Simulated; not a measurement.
Reaction (redistribution): `COB(C)F` + `C=N[SiH](N)[SiH3]` → `COB(N)F` + `C=N[SiH](C)[SiH3]`

Computed with an electronic-structure code on PBE0-D4/def2-TZVP structures; ΔE is electronic, products minus reactants. CCSD(T)/CBS is the MP2 limit (def2-TZVPP, def2-QZVPP) plus CCSD(T) − MP2 in def2-TZVPP, frozen cores. This one scheme is used for every species. Functionals use def2-TZVPP. One conformer a species, not always the lowest.

**Question.** Is it downhill or uphill in electronic energy at CCSD(T)/CBS, and by how much? (Best estimate.)

**Answer.** Computed: Downhill: ΔE = -39.8 kJ/mol.

**Question.** What do these levels give: PBE-D4, r2SCAN-D4, ωB97X-V, MP2/def2-TZVPP, MP2/CBS(def2), CCSD/CBS(def2)? (Estimate.)

**Answer.** The program gave: PBE-D4 -42.8, r2SCAN-D4 -44.0, ωB97X-V -40.6, MP2/def2-TZVPP -40.8, MP2/CBS(def2) -39.5, CCSD/CBS(def2) -40.3 kJ/mol.

Largest T1 diagnostic among the species: 0.013.

Wall times of runs on species here: CCSD(T)/def2-TZVPP single point (4 runs), 6 s to 22 min each. They ran on 2 to 4 threads of various AMD EPYC and Arm Neoverse processors, plus one NVIDIA H100 GPU for one of the runs. Shared hosts and GPUs; development build.
